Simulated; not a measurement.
`CC[SiH2]F` → `CC` + `F[SiH]` at 600 K and 1 bar (silylene formation by 1,1-elimination).

Computed with an electronic-structure code on PBE0-D4/def2-TZVP structures; ΔE is electronic, products minus reactants. CBS: def2 TZ/QZ extrapolation, frozen cores. Each species was taken in one conformer, which may not be the lowest.

```json
{"species": "`CC[SiH2]F`", "CCSD(T)/CBS energy (Eh)": "-469.25227", "H − E (kJ/mol)": "279.5", "S (J/(mol·K))": "403.5"}
{"species": "`CC`", "CCSD(T)/CBS energy (Eh)": "-79.71389", "H − E (kJ/mol)": "228.8", "S (J/(mol·K))": "274.9"}
{"species": "`F[SiH]`", "CCSD(T)/CBS energy (Eh)": "-389.46051", "H − E (kJ/mol)": "45.2", "S (J/(mol·K))": "268.7"}
```

H − E and S are ideal-gas, rigid-rotor, harmonic terms from PBE0-D4/def2-TZVP, for one conformer and one mirror image of each species. 1 Eh = 2625.50 kJ/mol, R = 8.31446 J/(mol·K).

By hand: ΔE, ΔH, ΔS and ΔG.

ΔE = (-79.71389) + (-389.46051) − (-469.25227) = 0.07787 Eh = 204.4 kJ/mol. Δ(H − E) = 228.8 + 45.2 − 279.5 = -5.5, so ΔH = 198.9 kJ/mol. ΔS = 274.9 + 268.7 − 403.5 = 140.1 J/(mol·K). ΔG = 198.9 − 600 × (140.1)/1000 = 114.8 kJ/mol.

By hand: the equilibrium constant, and the temperature at which ΔG would vanish if ΔH and ΔS stayed fixed.

log₁₀ K = −ΔG/(RT ln 10) = -10.0. ΔG = 0 at ΔH/ΔS = 1420 K.

The number of gas molecules changes by +1, which sets the sign of ΔS. A doubt of 5 kJ/mol in ΔE shifts log₁₀ K by 0.4 here. Other conformers and mirror images would add mixing entropy, several J/(mol·K) or more a flexible species. These are equilibria of isolated gas molecules and say nothing of rates. Largest T1 diagnostic: 0.015 (customary marks: 0.02 for closed shells, 0.045 for open ones).

Wall-clock times of runs on species here (3 to 11 atoms): PBE0-D4/def2-TZVP relaxation (3 runs), 2.7 to 22 s each on 2 threads, plus one NVIDIA H100 GPU for one of the runs; PBE0-D4/def2-TZVP vibrational analysis (3 runs), 3.7 s to 1.7 min each on 2 threads, plus one NVIDIA H100 GPU for one of the runs. The processor was AMD EPYC 7R13 (where recorded). Some hosts and some GPUs were shared with other jobs. The program was a development build.
